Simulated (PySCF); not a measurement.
NICS in rings of unrelated molecules.

Probes without a nucleus sit at each ring's centroid and 1 Å off its mean plane on both sides; NICS is minus the shielding there, NICSzz its component along the normal. Level: GIAO PBE0/pcSseg-1 (PySCF, non-relativistic, gas phase) on the GFN2-xTB geometries, one conformer each. Atom numbers follow the mapped SMILES.

**Question.** Order these rings by mean NICS(1)zz, lowest (most negative) first (ppm).
A. ring C8–C9–C10 in `[CH:1]#[C:2][P@@+:3]([CH:4]=[CH2:5])([CH2:6][CH3:7])[CH:8]1[CH2:9][CH2:10]1` (charge +1)
B. ring C4–C5–C6–C7–N8–C9 in `[NH2:1][C:2](=[S:3])[c:4]1[cH:5][cH:6][cH:7][n:8][cH:9]1`
C. ring C2–C3–C4–P5–C8 in `[CH3:1][C:2]1=[CH:3][CH2:4][P@+:5]([CH3:6])([PH2:7])[CH2:8]1` (charge +1)
D. ring C4–C5–Si6–C7–Si8–C9 in `[H]/[N:1]=[CH:2]/[CH:3]=[C:4]1[CH2:5][SiH2:6][CH2:7][SiH2:8][CH2:9]1`
E. ring C3–C4–Si5–C7–Si8 in `[CH2:1]=[CH:2][C@@H:3]1[CH2:4][Si@H:5]([OH:6])[CH2:7][SiH2:8]1`
F. ring C3–N4–N5–N8–C9 in `[CH:1]#[C:2][c:3]1[n:4][n:5]([CH2:6][CH3:7])[n:8][c:9]1[C:10]#[CH:11]`
G. ring C3–C4–C5–C8–N9–N10 in `[CH:1]#[C:2][c:3]1[cH:4][c:5]([C:6]#[N:7])[cH:8][n:9][n:10]1`

**Answer.** F (-29.3), B (-26.8), G (-25.6), A (-24.0), C (-2.3), E (-0.4), D (2.7).

```json
{"SMILES": "C#Cc1nn(CC)nc1C#C", "ring": "5-membered ring with 3 N; formal bonds all aromatic", "NICS(0)": "-13.3", "NICS(1)": "-12.5", "NICS(1)zz": "-29.3", "HOMA": "0.94", "rms pucker (Å)": "0.00", "ring atoms with four or more neighbours": "0"}
{"SMILES": "NC(=S)c1cccnc1", "ring": "6-membered ring with N; formal bonds all aromatic", "NICS(0)": "-7.3", "NICS(1)": "-10.9", "NICS(1)zz": "-26.8", "HOMA": "0.98", "rms pucker (Å)": "0.01", "ring atoms with four or more neighbours": "0"}
{"SMILES": "C#Cc1cc(C#N)cnn1", "ring": "6-membered ring with 2 N; formal bonds all aromatic", "NICS(0)": "-5.7", "NICS(1)": "-11.0", "NICS(1)zz": "-25.6", "HOMA": "0.96", "rms pucker (Å)": "0.00", "ring atoms with four or more neighbours": "0"}
{"SMILES": "C#C[P@@+](C=C)(CC)C1CC1", "ring": "3-membered carbocycle; formal bonds all single", "NICS(0)": "-44.9", "NICS(1)": "-9.1", "NICS(1)zz": "-24.0", "HOMA": "–", "rms pucker (Å)": "0.00", "ring atoms with four or more neighbours": "3"}
{"SMILES": "CC1=CC[P@+](C)(P)C1", "ring": "5-membered ring with P; formal bonds 1 double, 4 single", "NICS(0)": "-3.9", "NICS(1)": "-3.8", "NICS(1)zz": "-2.3", "HOMA": "–", "rms pucker (Å)": "0.05", "ring atoms with four or more neighbours": "3"}
{"SMILES": "C=C[C@@H]1C[Si@H](O)C[SiH2]1", "ring": "5-membered ring with 2 Si; formal bonds all single", "NICS(0)": "-3.6", "NICS(1)": "-3.2", "NICS(1)zz": "-0.4", "HOMA": "–", "rms pucker (Å)": "0.20", "ring atoms with four or more neighbours": "5"}
{"SMILES": "[H]/N=C/C=C1C[SiH2]C[SiH2]C1", "ring": "6-membered ring with 2 Si; formal bonds all single", "NICS(0)": "-2.9", "NICS(1)": "-2.8", "NICS(1)zz": "2.7", "HOMA": "–", "rms pucker (Å)": "0.27", "ring atoms with four or more neighbours": "5"}
```

NICS(0) gives another order. The isotropic NICS(1) gives another order. HOMA uses Krygowski's 1993 parameters; it is left out where a ring has a four-coordinate atom, a triple bond, no multiple bond or a kind of bond without parameters. NICS(1) and NICS(1)zz are means over the two faces.

Timing: 7 timed runs behind this (PBE0/pcSseg-1 NMR shielding; inputs of 13 to 24 atoms) needed 30 s to 2.5 min of wall time each (median 64 s), on one thread of Arm Neoverse N1 or Arm Neoverse V2 (where recorded). Some hosts were shared with other jobs, which can slow a run.
